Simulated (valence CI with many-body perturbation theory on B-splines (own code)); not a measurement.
# Hyperfine factors and g values of Hs³⁴⁺

Calculated by configuration interaction combined with many-body perturbation theory (CI+MBPT): six valence electrons over a frozen Dirac-Fock core [Xe] 4f14, a basis of 7 s, 7 p, 8 d, 6 f, 4 g, 1 h functions for each j, with the one-electron correlation potential Σ1 (screened to all orders), the two-electron term Σ2, the three-electron term Σ3, Breit, model QED; selected single and double excitations, second order for the rest, scaled by the run's own slope (own B-spline code, finite nucleus).

No measured spectrum was set against this ion. As an estimate, large intervals hold to a few tenths of a per cent, small ones and those within an open d or f shell to about a per cent. Not all symmetries were solved, so the list stops early. Among the levels kept, up to 450 cm⁻¹ of a level comes from second order outside the variational space, and about a tenth of that is noise between levels of different J, which matters for small intervals. Only levels of the ground parity were solved; by the run's estimate the other parity begins above the list, which can be wrong where configurations are misplaced.

A/g_I is the dipole constant over the nuclear g factor μ/I (μ in nuclear magnetons, uniformly magnetised nucleus), B/Q the quadrupole constant per barn. Both hold the static response of the core; the bare values leave it out. Large factors of s and p1/2 electrons are usually good to 5 to 10 %; those of open d and f shells near neutrality can be off by tens of per cent, and small factors of p3/2, d and f electrons come from cancelling terms and can be off by a factor of two or in sign, in half-filled shells by more. B is blank for J = 1/2, where it vanishes, and for nearly pure S terms. Energies count from the lowest level. Levels with J = 0 are left out.

Levels are named by their leading jj configuration (3d3/2^4 stands for four electrons in 3d with j = 3/2), which in mixed levels can hold well under half, so a name can repeat and another be missing.

```json
{"Level": "(5d3/2^4 5d5/2^2) J=4", "E (cm⁻¹)": "0.0", "g": "1.229", "A/g_I (MHz)": "7420", "A/g_I bare": "10500", "B/Q (MHz/b)": "20900", "B/Q bare": "18700"}
{"Level": "(5d3/2^4 5d5/2^2) J=2", "E (cm⁻¹)": "17543", "g": "1.244", "A/g_I (MHz)": "7060", "A/g_I bare": "10400", "B/Q (MHz/b)": "-13300", "B/Q bare": "-11800"}
{"Level": "(5d3/2^3 5d5/2^3) J=3", "E (cm⁻¹)": "228080", "g": "1.332", "A/g_I (MHz)": "2080", "A/g_I bare": "5910", "B/Q (MHz/b)": "-2050", "B/Q bare": "-2160"}
{"Level": "(5d3/2^3 5d5/2^3) J=4", "E (cm⁻¹)": "231120", "g": "1.191", "A/g_I (MHz)": "8390", "A/g_I bare": "10900", "B/Q (MHz/b)": "22000", "B/Q bare": "20400"}
{"Level": "(5d3/2^3 5d5/2^3) J=1", "E (cm⁻¹)": "239530", "g": "1.237", "A/g_I (MHz)": "8020", "A/g_I bare": "11500", "B/Q (MHz/b)": "-6890", "B/Q bare": "-5880"}
{"Level": "(5d3/2^3 5d5/2^3) J=5", "E (cm⁻¹)": "251930", "g": "1.134", "A/g_I (MHz)": "11600", "A/g_I bare": "13700", "B/Q (MHz/b)": "12900", "B/Q bare": "12100"}
```

The calculation behind this took 43 min of wall time on one thread of Intel Xeon at 2.3 GHz. The host was shared with other jobs, which can slow a run.
